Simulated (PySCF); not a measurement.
Several molecules and their computed UV-vis stick spectra, shuffled. Theory: PySCF, TDDFT wB97X-D/def2-SVPD, vertical, gas phase, core orbitals frozen in the response. Geometries: PBE0-D3(BJ)/def2-SVP; one conformer of each isolated species. Triplets are in the Tamm–Dancoff approximation. Atoms past krypton carry core potentials; spin–orbit coupling is left out.

A. `C(/C=C\C)=C`
B. `COC[C@@H](C#N)OC`
C. `[H]/N=C\C#N`
D. `CCC[C@H](C)C(N)=O`
E. `[F][Nb]([F])([F])=[S]`

Lowest singlet levels (six at most, fewer where fewer were computed) with oscillator strengths:

1. 324 nm (f 0.000); 300 nm (f 0.003 summed over 2 states); 258 nm (f 0.025); 249 nm (f 0.002 summed over 2 states); 233 nm (f 0.022 summed over 2 states); 227 nm (f 0.000) [of 10 roots; the last level is left out, as the window may have cut its degenerate partner]; T1 3.36 eV
2. 260 nm (f 0.005); 197 nm (f 0.000); 185 nm (f 0.142); 162 nm (f 0.001); 159 nm (f 0.009); 156 nm (f 0.033); T1 3.93 eV
3. 168 nm (f 0.004); 166 nm (f 0.014); 164 nm (f 0.002); 156 nm (f 0.012); 155 nm (f 0.012); 154 nm (f 0.006)
4. 216 nm (f 0.741); 184 nm (f 0.000); 175 nm (f 0.021); 172 nm (f 0.000); 168 nm (f 0.023); 167 nm (f 0.031); T1 3.19 eV
5. 215 nm (f 0.001); 167 nm (f 0.024); 165 nm (f 0.013); 160 nm (f 0.156); 150 nm (f 0.010); 145 nm (f 0.081)

Problem. Match each spectrum to its molecule.

Solution. 1 = E, 2 = C, 3 = B, 4 = A, 5 = D.
- A: S1 at 5.73 eV, HOMO→LUMO (98%); Löwdin shares by element: HOMO carbon 84% or more (atoms not listed hold the other 16%); LUMO carbon 81% or more (atoms not listed hold the other 19%); HOMO -8.24 and LUMO 1.00 eV; point group Cs, 2 of its 6 listed states under f = 0.0005.
- B: S1 at 7.40 eV, HOMO→LUMO+1 (32%), HOMO-1→LUMO (17%), HOMO-2→LUMO (15%); Löwdin shares by element: HOMO oxygen 56% or more, carbon 19% or more, hydrogen 5% or more (atoms not listed hold the other 20%); LUMO carbon 43% or more, nitrogen 18% (atoms not listed hold the other 38%); HOMO -9.94 and LUMO 1.98 eV.
- C: S1 at 4.78 eV, HOMO→LUMO (98%); Löwdin shares by element: HOMO nitrogen 65% or more, carbon 19%, hydrogen 8% or more; LUMO nitrogen 51%, carbon 43%; HOMO -11.08 and LUMO -0.66 eV; point group Cs, 1 of its 6 listed states under f = 0.0005.
- D: S1 at 5.75 eV, HOMO→LUMO+1 (89%); S1 has the pattern of n→π* at C=O; HOMO -9.25 and LUMO 2.15 eV.
- E: S1 at 3.83 eV, HOMO-1/HOMO→LUMO/LUMO+1 (98%); for S1 the Löwdin share of niobium is 22% in HOMO and 64% in LUMO; HOMO -10.49 and LUMO -1.18 eV; point group C3v, 2 of its 9 listed states under f = 0.0005.
A and D have S1 within 0.03 eV of each other; their strongest listed levels stand at 5.73 eV (f 0.741) and 7.77 eV (f 0.156).

A slash joins orbitals within 0.01 eV of each other, whose weights are summed (≥ marks a lower bound).

Timing: 5 timed runs behind this (TDDFT wB97X-D/def2-SVPD; inputs of 5 to 21 atoms) needed 16 s to 2.4 min of wall time each (median 66 s), on one thread of Arm Neoverse V1 (where recorded). Some hosts were shared with other jobs.
